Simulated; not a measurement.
**Worked example: C4H3F3 + C2H2F4O → C4H4F2 + C2HF5O**

Species: C4H3F3 `FC1=C(F)C(F)C1`, singlet; C2H2F4O `FCOC(F)(F)F`, singlet; C4H4F2 `FC1=CC(F)C1`, singlet; C2HF5O ((difluoromethoxy)(trifluoro)methane) `FC(F)OC(F)(F)F`, singlet. The partners trade F for H; both sit on C, so the bond types are kept.

Shapes, held fixed at every level: PBE0-D4/def2-TZVP. Flexible molecules stand in one conformer, not always the lowest. Programs: an electronic-structure code. Electronic energies: no zero-point or thermal term.

At CCSD(T)/CBS estimate; 1 Eh = 2625.50 kJ/mol:

| species | energy (Eh) |
| --- | --- |
| C4H3F3 | -453.309021 |
| C2H2F4O | -551.644574 |
| C4H4F2 | -354.132737 |
| C2HF5O | -650.838050 |

Task: Work out ΔE of the reaction at this level.

Result: 
1. Products less reactants: (-354.132737) + (-650.838050) − [(-453.309021) + (-551.644574)] = -0.017192 Eh = -45.1 kJ/mol.

Other levels give -51.5 (HF/def2-TZVPP) to -36.4 kJ/mol (PBE-D4/def2-TZVPP). No measured value is set beside it here. The CBS estimate extrapolates MP2 from def2-TZVPP and def2-QZVPP and adds CCSD(T) − MP2 in the triple-zeta set, cores frozen.

Time and hardware: 23 of the runs behind this (inputs of 9 to 10 atoms) took 2 s to 6 min of wall time each (median 5.5 s), on 2 to 4 threads of various AMD EPYC and Arm Neoverse processors, plus one NVIDIA H100 GPU for one of the runs. The hosts and some GPUs were shared with other jobs. The program was a development build.
